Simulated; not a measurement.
Consider the formal exchange of groups at the Si–O bond: `FB(F)O[SiH3]` + `[BH2][GeH2][CH3]` → `[BH2][GeH2][CH2][SiH3]` + `OB(F)F`.

Calculated with an electronic-structure code (gas phase, PBE0-D4/def2-TZVP geometries, no zero-point term in ΔE). CCSD(T)/CBS adds triple-zeta CCSD(T) − MP2 to the extrapolated MP2 energy (def2 sets, frozen cores). This one scheme is used for every species. Functionals use def2-TZVPP. For Ge outer-core shells are correlated without core-valence functions, which leaves a few kJ/mol of doubt a bond. Scalar relativity is left out up to krypton. Each species was taken in one conformer, which may not be the lowest.

`FB(F)O[SiH3]`:

Cartesian coordinates in Å:
```
F 1.415 -2.364 0.066
B 0.455 -1.466 0.174
F -0.721 -1.876 0.634
O 0.676 -0.191 -0.171
Si -0.265 1.178 -0.172
H -0.717 1.471 1.209
H 0.591 2.271 -0.681
H -1.435 0.977 -1.060
```

`[BH2][GeH2][CH3]`:

```xyz
10

B    -1.476   -0.555   -1.079
Ge    0.411    0.087   -0.565
C     0.707    0.337    1.355
H    -2.314   -0.798   -0.261
H    -1.761   -0.700   -2.231
H     0.712    1.413   -1.302
H     1.436   -0.939   -1.104
H     0.018    1.086    1.749
H     1.728    0.669    1.549
H     0.539   -0.600    1.888
```

`[BH2][GeH2][CH2][SiH3]`:

Cartesian coordinates in Å:
```
B -0.293 -0.631 2.202
Ge -0.338 0.952 0.889
C 0.724 0.629 -0.735
Si 0.022 -0.753 -1.773
H 0.595 -1.431 2.170
H -1.131 -0.755 3.045
H -1.775 1.332 0.474
H 0.244 2.178 1.634
H 1.742 0.377 -0.425
H 0.776 1.550 -1.322
H -1.317 -0.374 -2.299
H 0.899 -1.099 -2.925
H -0.147 -1.976 -0.936
```

`OB(F)F`:

Z-matrix (Å, degrees):
```
B
O 1 1.345
F 1 1.327 2 122.2
F 1 1.317 2 119.5 3 -180.0
H 2 0.960 1 113.5 3 -0.0
```

```
             level  ΔE (kJ/mol)
               PBE         74.0
            r2SCAN         83.1
              PBE0         77.3
    MP2/def2-TZVPP         81.7
    MP2/def2-QZVPP         82.2
SCS-MP2/def2-QZVPP         88.2
      HF/CBS(def2)        109.8
    CCSD/CBS(def2)         85.4
```

(1) What does CCSD(T)/CBS give? (An estimate is asked.)

Largest T1 diagnostic among the species: 0.012.

Answers

(1) The calculation gave: +81.8 kJ/mol. The listed levels differ from it by -7.8, 1.3, -4.5, -0.1, 0.4, 6.4, 28.0, 3.6 kJ/mol.

The D4 term adds −6.2 kJ/mol with B3LYP and −3.5 kJ/mol with PBE0; it sums over pairs of atoms, weighted by their polarisabilities, and B3LYP, whose exchange is more repulsive, gets the larger term. From PBE to PBE0 (25 % exact exchange), in def2-TZVPP and without D4, ΔE moves by +3.3 kJ/mol. In def2-TZVPP, CCSD(T) changes the Hartree–Fock value by −25.9 kJ/mol (the triples alone add −3.7 kJ/mol) and MP2 changes it by −26.1 kJ/mol.

B3LYP here is the variant with VWN-RPA as its local correlation; programs differ in this.

CCSD(T)/CBS has its own doubt, a few kJ/mol and more with outer-core shells, so smaller differences from it don't rank the levels.

Wall-clock times of runs on species here (5 to 13 atoms): PBE0-D4/def2-TZVPP single point (4 runs), 0.75 to 3.3 s each on 2 to 4 threads; MP2/def2-QZVPP single point (3 runs), 12 to 28 s each on 2 to 4 threads; PBE0-D4/def2-TZVP relaxation (4 runs), 7 to 98 s each on 2 to 4 threads; CCSD(T)/def2-TZVPP single point (4 runs), 7 s to 3.5 min each on 2 to 4 threads; PBE0-D4/def2-TZVP vibrational analysis (3 runs), 20 s to 1.8 min each on 2 to 4 threads; CCSD(T)/def2-QZVPP single point, 68 s on 4 threads. They ran on various Arm Neoverse and Intel Xeon processors (where recorded). Some hosts were shared, so the times are rough. The program was a development build.
